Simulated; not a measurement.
Ideal-gas functions of CH₅BOS, SMILES `COBS` at 298.15 K and 1 bar, from a frequency run at PBE0-D4/def2-TZVP.

Molar mass 75.93 g/mol, point group Cs (symmetry number 1), electronic degeneracy 1, moments of inertia 12.902, 203.107, 212.832 u Å². Harmonic wavenumbers (cm⁻¹, unscaled): 113, 155, 233, 378, 388, 753, 849, 888, 1024, 1124, 1186, 1201, 1383, 1488, 1491, 1505, 2598, 2732, 3041, 3122, 3128.

Use S(trans) = R[1.5 ln M + 2.5 ln T − 1.1517]; rotational temperatures θ = 24.2544 K / I; S(rot) = R[ln(√π/σ · √(T³/θAθBθC)) + 1.5]; for each mode x = 1.438777 ν̃/T, S = R[x/(eˣ − 1) − ln(1 − e⁻ˣ)] and H = RT x/(eˣ − 1); 1 cm⁻¹ = 0.0119627 kJ/mol; R = 8.31446 J/(mol·K).

Question: By hand: the entropy, in J/(mol·K).

Answer: Translation 162.9. Rotation: θ = 1.8799, 0.1194, 0.114 K, giving 103.5. Vibration, mode by mode: 13.46, 10.92, 7.76, 4.38, 4.22, 1.04, 0.72, 0.61, 0.36, 0.24, 0.18, 0.17, 0.08, 0.05, 0.05, 0.05, 0.00, 0.00, 0.00, 0.00, 0.00, in all 44.3. Electronic 0.0. Sum 310.7 J/(mol·K).

Question: By hand: H − E and G − E in kJ/mol, counted from the electronic energy.

Answer: Zero-point energy ½ × 28780 × 0.0119627 = 172.1; thermal vibration 7.4; translation, rotation and pV give 4 RT = 9.9. H − E = 189.4 kJ/mol, and G − E = 189.4 − 298.15 × 310.7/1000 = 96.8 kJ/mol.

Vibration gives 14 % of the entropy, 13.5 J/(mol·K) of it from the mode under 150 cm⁻¹: soft modes count most, and the harmonic formula is weakest for them. The sum counts one conformer and one mirror image; others add a mixing term.

Wall-clock times of runs on this molecule (9 atoms): PBE0-D4/def2-TZVP relaxation, 24 s; PBE0-D4/def2-TZVP vibrational analysis, 2 min. They ran on 2 threads (processor not recorded). The program was a development build.
